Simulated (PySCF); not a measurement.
Yb(NC)3 at several levels of theory

Computed with PySCF 2.14.0 (density fitting, no spin-orbit coupling) at the geometry relaxed with B3LYP:

```xyz
7
Yb(NC)3 (singlet in the valence; each metal's 4f electrons, 13 of them, lie in its core potential, out of spins and levels)
Yb    0.0000    0.0000    0.0000
N     2.1590    0.0000    0.0000
C     3.3475    0.0000    0.0000
N    -1.0795    1.8698    0.0000
C    -1.6737    2.8990    0.0000
N    -1.0795   -1.8698    0.0000
C    -1.6738   -2.8990    0.0000
```

| level | basis | state | HOMO (eV) | gap (eV) | charge on Yb1 (e) | population of f-type functions on Yb1 (polarisation alone where 4f lies in the core) | dipole about the centre of mass (D) | largest force component (eV/Å) |
| --- | --- | --- | --- | --- | --- | --- | --- | --- |
| B3LYP | Yb lcecp-1-SVP with ECP59, N def2-SVP, C def2-SVP | singlet | -8.57 | 4.70 | 1.27 | 0.04 | 0.00 | 0.01 |
| PBE0 | the same | singlet | -8.84 | 5.33 | 1.37 | 0.04 | 0.00 | 0.17 |
| wB97X | the same | singlet | -11.46 | 10.10 | 1.36 | 0.04 | 0.00 | 0.36 |
| TPSSh | the same | singlet | -8.05 | 4.29 | 1.36 | 0.04 | 0.00 | 0.40 |
| B3LYP | Yb lcecp-1-TZVP with ECP59, N def2-TZVP, C def2-TZVP | singlet | -8.76 | 4.87 | 1.85 | 0.04 | 0.00 | 1.04 |

In the lcecp rows the 4f levels are missing from HOMO and gap, and the state counts the valence alone.

Charges are Mulliken's, which hang on the basis. The relaxation used the grid (50, 194), these runs (75, 302) or, all-electron (x2c bases, spin-free X2C Hamiltonian), (99, 590).

**Question.** What does M06-L with Yb lcecp-1-SVP with ECP59, N def2-SVP, C def2-SVP give here?

**Answer.** state singlet, HOMO (eV) -7.50, gap (eV) 4.11, charge on Yb1 (e) 1.50, population of f-type functions on Yb1 (polarisation alone where 4f lies in the core) 0.04, dipole about the centre of mass (D) 0.00, largest force component (eV/Å) 0.23. Time: 15 s on 2 threads of AMD EPYC 7R43 64-Core Processor (Zen 3), on a shared host, from an already converged density.

In the first row's basis the gap widens with exact exchange: 4.1 eV for M06-L (none); 4.3 to 5.3 eV for TPSSh, B3LYP, PBE0 (a fixed share); 10.1 eV for wB97X (rising or full at long range).

An lcecp potential fixes the number of 4f electrons, so in runs with it no electron can move into or out of that shell.
